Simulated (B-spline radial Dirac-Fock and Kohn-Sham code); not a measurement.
# Dipole and non-dipole photoemission parameters of At 4p1/2

System: neutral astatine, configuration [Xe] 4f14 5d10 6s2 6p5; threshold 886.0 eV (tabulated edge). Method: Dirac-Hartree-Slater photoionisation with a Latter tail; cross sections with all multipoles, angular parameters from the dipole term and its interference with E2. Computed with a radial finite-basis atomic code.

Input file task.json (cfg lists n, l and occupation; rrms is the nuclear radius in fm):

```json
{"items": [{
  "Z": 85,
  "q": 0,
  "cfg": [[1, 0, 2], [2, 0, 2], [2, 1, 6], [3, 0, 2], [3, 1, 6], [3, 2, 10], [4, 0, 2], [4, 1, 6], [4, 2, 10], [4, 3, 14], [5, 0, 2], [5, 1, 6], [5, 2, 10], [6, 0, 2], [6, 1, 5]],
  "A": 210,
  "rrms": 5.5391,
  "do": "xps",
  "hv": [60, 76.9, 80, 87.4, 95.5, 96.3, 100, 180.0, 236.0, 282.0, 300, 320.0, 442.0, 663.0, 840.0, 971.0, 1000, 2040.0, 2280.0, 2540.0, 2890.0, 2910.0, 3060.0, 3350.0, 5030.0, 5450.0, 6000, 7040.0, 8047.8, 12000],
  "edges": {"K": 95730.0, "L1": 17493.0, "L2": 16785.0, "L3": 14214.0, "M1": 4317.0, "M2": 4008.0, "M3": 3426.0, "M4": 2909.0, "M5": 2787.0, "N1": 1042.0, "N2": 886.0, "N3": 740.0, "N4": 533.0, "N5": 507.0, "N6": 210.0, "N7": 210.0, "O1": 195.0, "O2": 148.0, "O3": 115.0}
}]}
```

Launch: `python xray2_run.py task.json out`

For linearly polarised light dσ/dΩ = σ/(4π) [1 + β P₂(cos θ) + (δ + γ cos²θ) sin θ cos φ], with θ from the polarisation vector and φ the angle between the beam and the projection of the electron momentum on the plane normal to the polarisation.

```
hν (eV)  σ (kb)       β       γ       δ
    971    32.9  -0.283  -0.394   0.199
   1000    32.7  -0.088  -0.290   0.194
   2040       ?       ?       ?       ?
   2280    18.6   1.524   0.432   0.007
   2540    16.3   1.573   0.347   0.002
   2890    13.8   1.616   0.244  -0.002
   2910    13.6   1.618   0.239  -0.002
   3060    12.7   1.631   0.201  -0.003
   3350    11.2   1.651   0.140  -0.005
   5030    5.93   1.687  -0.006  -0.008
   5450    5.16   1.687  -0.004  -0.008
   6000    4.35   1.684   0.013  -0.008
   7040    3.24   1.674   0.075  -0.007
 8047.8    2.51   1.661   0.158  -0.006
  12000    1.11   1.601   0.564   0.003
```

Problem. Give the values at 2040 eV.

Solution. σ = 21.0 kb, β = 1.458, γ = 0.512, δ = 0.014.
